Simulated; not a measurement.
Reactions of Cl2FGeH4NSi (`F[SiH](Cl)[NH][GeH2][Cl]`).

Program: an electronic-structure code. Geometries: PBE0-D4/def2-TZVP. ΔE: electronic, gas phase. CCSD(T)/CBS is the MP2 limit (def2-TZVPP, def2-QZVPP) plus CCSD(T) − MP2 in def2-TZVPP, frozen cores. This one scheme is used for every species. DFT in def2-TZVPP. def2 core potentials past Kr. For Ge, I outer-core shells are correlated without core-valence functions, which leaves a few kJ/mol of doubt a bond. Scalar relativity is left out up to krypton. One conformer a species, not always the lowest.

```csv
reaction,B2PLYP (kcal/mol),CCSD(T)/CBS(def2) (kcal/mol)
`F[SiH](Cl)[NH][GeH2][Cl]` + GeH₄ → `F[SiH](Cl)[GeH3]` + `[NH2][GeH2][Cl]`,16.7,17.4
`F[SiH](Cl)[NH][GeH2][Cl]` + HI → `[Cl][GeH2][I]` + `N[SiH](F)Cl`,-14.9,-13.9
`F[SiH](Cl)[NH][GeH2][Cl]` + `CN[SiH2]Cl` → `C[N]([SiH2]Cl)[GeH2][Cl]` + `N[SiH](F)Cl`,0.4,-0.2
`F[SiH](Cl)[NH][GeH2][Cl]` + CH₃SH → `C[S][GeH2][Cl]` + `N[SiH](F)Cl`,-7.7,-7.2
`F[SiH](Cl)[NH][GeH2][Cl]` + H₂S → `[SH][GeH2][Cl]` + `N[SiH](F)Cl`,-7.2,-5.8
`F[SiH](Cl)[NH][GeH2][Cl]` + `[SiH3][SiH3]` → `F[SiH](Cl)[SiH2][SiH3]` + `[NH2][GeH2][Cl]`,19.3,19.6
`F[SiH](Cl)[NH][GeH2][Cl]` + `[OH][GeH3]` → `F[SiH](Cl)[O][GeH3]` + `[NH2][GeH2][Cl]`,-15.7,-14.5
```

Largest T1 diagnostic: 0.013, for `[SiH3][SiH3]`.

Wall times of runs on species here: PBE0-D4/def2-TZVP vibrational analysis (14 runs), 2.9 s to 2.5 min each. They ran on 2 to 4 threads of various AMD EPYC, Arm Neoverse and Intel Xeon processors (where recorded). Some shared hosts; development build.
